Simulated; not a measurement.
The numbers below are computed, except where a source is named.
All-electron atom: Re0.75+ in [Xe] 4f14 5d5 6s(up 1, down 0.25) (fractional occupations, a model configuration).

Code: a radial shooting solver on a logarithmic mesh with Libxc functionals. Model: scalar-relativistic Kohn-Sham, SCAN, spin-polarised, spherical densities, finite nucleus; open shells are filled with parallel spins first (spin-orbit coupling, left out, can overturn this in heavy ions); meta-GGA in the generalised Kohn-Sham scheme; Fermi nuclear charge, rms radius 5.3698 fm.

Energy parts (Ry):
| part | energy |
|---|---|
| total | -33383.8125 |
| kinetic | 36880.0595 |
| electron-nucleus | -82598.4152 |
| Hartree | 12998.1143 |
| exchange-correlation | -663.5712 |

Orbitals (lengths in bohr, moments of r in powers of bohr; <r^-3> diverges for s and p1/2):
orbital  occ.  eigenvalue (Ry)  <r^-3>
1s up       1        -5272.328       -
1s down     1        -5272.327       -
2s up       1        -916.4218       -
2s down     1        -916.4080       -
2p up       3        -799.5940   20810
2p down     3        -799.5804   20810
3s up       1        -213.3374       -
3s down     1        -213.3335       -
3p up       3        -178.6740    4671
3p down     3        -178.6685    4671
3d up       5        -139.3035   594.5
3d down     5        -139.2916   594.5
4s up       1        -45.25547       -
4s down     1        -45.23163       -
4p up       3        -33.83253    1089
4p down     3        -33.80965    1088
4d up       5        -19.45116   119.6
4d down     5        -19.42291   119.7
5s up       1         -6.86777       -
5s down     1         -6.66869       -
5p up       3         -4.03835   159.3
5p down     3         -3.79196   164.7
4f up       7         -3.56348   20.86
4f down     7         -3.51500   21.05
5d up       5         -0.90642   8.319
6s up       1         -0.88291       -
6s down  0.25         -0.64525       -

The highest occupied level is 6s down at -8.779 eV. Summed over all electrons, <r^2> = 56.08 bohr^2, which gives a Langevin (diamagnetic) susceptibility term of -44.4 x 10^-6 cm^3/mol. The spin density at the nucleus is 64.03 e/bohr^3 (1s -0.11, 2s -0.52, 3s 0.53, 4s 3.19, 5s -21.64, 6s 82.58). The electron density at the nucleus is 1.648e+06 e/bohr^3 (large components only). The density falls to 0.001 e/bohr^3 at r = 4.33 bohr. Spin moment in Bohr magnetons: 5.75.

Empty levels of this run are not shown, since the potential may be unsettled where no density lies.

Cost: the calculation behind this took 0.58 s on one thread (processor not recorded).
